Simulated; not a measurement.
Polarisabilities and homonuclear dispersion coefficients (atomic units). Method: scalar-relativistic Kohn-Sham, exchange-only LDA, spin-polarised, spherical densities, finite nucleus; open shells are filled with parallel spins first (spin-orbit coupling, left out, can overturn this in heavy ions); Fermi nuclear charge, rms radius of each element as measured or else 0.836 A^(1/3) + 0.57 fm; computed with a radial shooting solver on a logarithmic mesh with Libxc functionals. Response by self-consistent Sternheimer equations with the Hartree and adiabatic exchange-only LDA kernel, the relativistic mass of each level held fixed and spin-orbit coupling left out. For heavy and open-shell atoms this level of theory can miss by tens of per cent. "Uncoupled" leaves out the induced potential. Quadrupole and octupole values are given only where no p, d or f shell is open.

species      configuration  alpha1 (bohr^3)  alpha1, uncoupled  alpha2 (bohr^5)  alpha3 (bohr^7)     C6     C8  recommended alpha1
Rn2+              [Hg] 6p4            15.87              26.25                -                -  137.3      -                   -
Rh+               [Kr] 4d8            15.30              24.23                -                -  96.85      -                   -
Pd               [Kr] 4d10            35.02              58.74            873.6             9033  255.8  12300       26.14 +/- 0.1
Ta       [Xe] 4f14 5d3 6s2            86.74              183.4                -                -   1107      -           74 +/- 20

Recommended values: Schwerdtfeger and Nagle, table of static dipole polarisabilities (2023 update), measured or computed.

Run times: 4 timed runs behind this took 1.2 to 2.7 s of wall time each, on one thread (processor not recorded).
